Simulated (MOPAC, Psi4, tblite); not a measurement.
Intermolecular potential of ClF ··· Br- (SMILES FCl and [Br-]) (charge -1), singlet. Monomers: optimised at B3LYP-D3(BJ) (def2-TZVP), held rigid. Orientation: lowest of the rigid-body minima from ten starts at GFN2-xTB (searched outside a hard wall at short contacts). Only R, the distance of the centres of mass, is varied, so the lowest point isn't the relaxed dimer. The shortest distances reach bonding range, where SAPT0 and rigid monomers are unreliable. The table gives interaction energies.

| R / Å | A | B | C |
|---|---|---|---|
| 3.14 | -27.81 | -22.71 | -21.43 |
| 3.37 | -24.25 | -19.33 | -20.49 |
| 3.56 | -20.58 | -14.45 | -18.28 |
| 3.87 | -15.49 | -9.90 | -14.33 |
| 4.15 | -12.41 | -8.11 | -11.30 |
| 4.66 | -9.78 | -6.23 | -7.46 |
| 5.34 | — | -4.59 | -4.66 |
| 6.32 | -9.90 | -3.12 | -2.76 |
| 7.63 | -10.88 | -2.05 | -1.64 |

Energies in kcal/mol.

Q: Assign the columns to these levels of theory: GFN2-xTB (tblite); DF-MP2/aug-cc-pVTZ, frozen core, counterpoise-corrected in Psi4 1.11; MOPAC with PM3, restricted, heats of formation.

A: A is GFN2-xTB; B is PM3; C is MP2/aug-cc-pVTZ.

Dashes: no converged value, or the column stops at the first point that the program doubted or that broke a chosen test of continuity, which isn't proof of a fault.
